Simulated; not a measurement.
A set of 12 reactions (group exchange), with CCSD(T)/CBS values in kJ/mol:

| reaction | ΔE |
| --- | --- |
| `F[SiH2]I` + `CC` → `CC[SiH2]I` + H–F | 128.6 |
| `C#[C][GeH2][SiH3]` + `C[SiH2][SiH2]F` → `C[SiH2][SiH](F)[SiH3]` + `C#[C][GeH3]` | 19.2 |
| `CB1CN1[SiH3]` + `[OH][GeH3]` → `[OH][GeH2][SiH3]` + `CB1CN1` | 60.2 |
| `ClC1(Cl)C[SiH2]1` + SiH₄ → `[SiH3]C1(Cl)C[SiH2]1` + HCl | -78.7 |
| `[SiH3]CI` + `FCC(F)Cl` → `FC[SiH2]CI` + `FCCl` | -0.6 |
| `CB(O)Br` + `BCC(F)Br` → `BCB(C)O` + `FC(Br)Br` | 121.5 |
| `OC#C[SeH]` + `N[SiH](O)S` → `N[Si](O)(S)[SeH]` + `C#CO` | -115.7 |
| `O=[CH][SnH3]` + `CC(F)Cl` → `C[CH](Cl)[SnH3]` + `O=CF` | -78.8 |
| `C#[C][GeH2][SiH3]` + SiH₄ → `[SiH3][GeH2][SiH3]` + `C#C` | -4.8 |
| `[OH][Al]([OH])[F]` + `C=C` → `C=[CH][Al]([OH])[OH]` + H–F | 171.0 |
| `O[SiH]([SiH3])[TeH]` + `CCl` → `ClC[TeH]` + `O[SiH2][SiH3]` | 122.1 |
| `CC(=O)C(C)C(C)=O` + `CC` → `CCC(C(C)=O)C(C)=O` + CH₄ | -9.5 |

Computed with an electronic-structure code on PBE0-D4/def2-TZVP structures; ΔE is electronic, products minus reactants. CCSD(T)/CBS is the MP2 limit (def2-TZVPP, def2-QZVPP) plus CCSD(T) − MP2 in def2-TZVPP, frozen cores. This one scheme is used for every species. DFT in def2-TZVPP. B3LYP here is the variant with VWN-RPA as its local correlation; programs differ in this. def2 core potentials past Kr. For Br, Ge, I, Se, Sn, Te outer-core shells are correlated without core-valence functions, which leaves a few kJ/mol of doubt a bond. Scalar relativity is left out up to krypton. One conformer a species, not always the lowest.

(1) Give the mean, mean absolute and largest difference (level minus CCSD(T)/CBS, kJ/mol) for: r2SCAN-D4, PBE0-D4, B3LYP-D4, ωB97M-V, B2PLYP, PBE0, HF/def2-TZVPP, SCS-MP2/def2-TZVPP, CCSD(T)/def2-TZVPP, HF/def2-QZVPP, MP2/def2-QZVPP, HF/CBS(def2), MP2/CBS(def2), CCSD/CBS(def2). (Best estimate.)

The largest T1 diagnostic in the set is 0.016, for `O=[CH][SnH3]` (customary mark 0.02).

CCSD(T)/CBS is a level of theory with its own doubt, and the functionals carry their triple-zeta basis error, so these figures describe this set and don't rank the functionals.

Results:

(1) The calculation gave: 
```json
{"level": "r2SCAN-D4", "mean": "1.6", "mean absolute": "4.5", "largest": "8.7"}
{"level": "PBE0-D4", "mean": "-1.7", "mean absolute": "5.3", "largest": "-12.5"}
{"level": "B3LYP-D4", "mean": "1.7", "mean absolute": "4.2", "largest": "9.0"}
{"level": "ωB97M-V", "mean": "1.3", "mean absolute": "2.0", "largest": "5.2"}
{"level": "B2PLYP", "mean": "4.6", "mean absolute": "5.4", "largest": "13.8"}
{"level": "PBE0", "mean": "0.5", "mean absolute": "5.7", "largest": "-14.2"}
{"level": "HF/def2-TZVPP", "mean": "12.8", "mean absolute": "13.0", "largest": "29.7"}
{"level": "SCS-MP2/def2-TZVPP", "mean": "4.1", "mean absolute": "5.8", "largest": "14.5"}
{"level": "CCSD(T)/def2-TZVPP", "mean": "1.3", "mean absolute": "2.2", "largest": "9.3"}
{"level": "HF/def2-QZVPP", "mean": "13.1", "mean absolute": "13.4", "largest": "32.0"}
{"level": "MP2/def2-QZVPP", "mean": "0.8", "mean absolute": "3.5", "largest": "-12.6"}
{"level": "HF/CBS(def2)", "mean": "13.1", "mean absolute": "13.4", "largest": "32.3"}
{"level": "MP2/CBS(def2)", "mean": "0.1", "mean absolute": "3.7", "largest": "-12.6"}
{"level": "CCSD/CBS(def2)", "mean": "1.4", "mean absolute": "1.6", "largest": "3.8"}
```

Wall-clock times of runs on species here (2 to 21 atoms): PBE0-D4/def2-TZVPP single point (44 runs), 0.15 to 16 s each on 2 to 5 threads, plus one NVIDIA H100 GPU for 3 of the runs; r2SCAN-D4/def2-TZVPP single point (44 runs), 0.5 to 12 s each on 2 to 5 threads, plus one NVIDIA H100 GPU for 3 of the runs; wB97M-V/def2-TZVPP single point (44 runs), 0.55 to 19 s each on 2 to 5 threads, plus one NVIDIA H100 GPU for 3 of the runs; CCSD(T)/def2-QZVPP single point (12 runs), 0.75 s to 4.8 min each on 2 to 4 threads, plus one NVIDIA H100 GPU for one of the runs; PBE0-D4/def2-TZVP relaxation (43 runs), 0.65 s to 2.7 min each on 2 to 5 threads, plus one NVIDIA H100 GPU for 4 of the runs; PBE0-D4/def2-TZVP vibrational analysis (32 runs), 1.2 s to 2.8 min each on 2 to 4 threads. They ran on various AMD EPYC, Arm Neoverse and Intel Xeon processors (where recorded). Some hosts and some GPUs were shared, so the times are rough. The program was a development build.
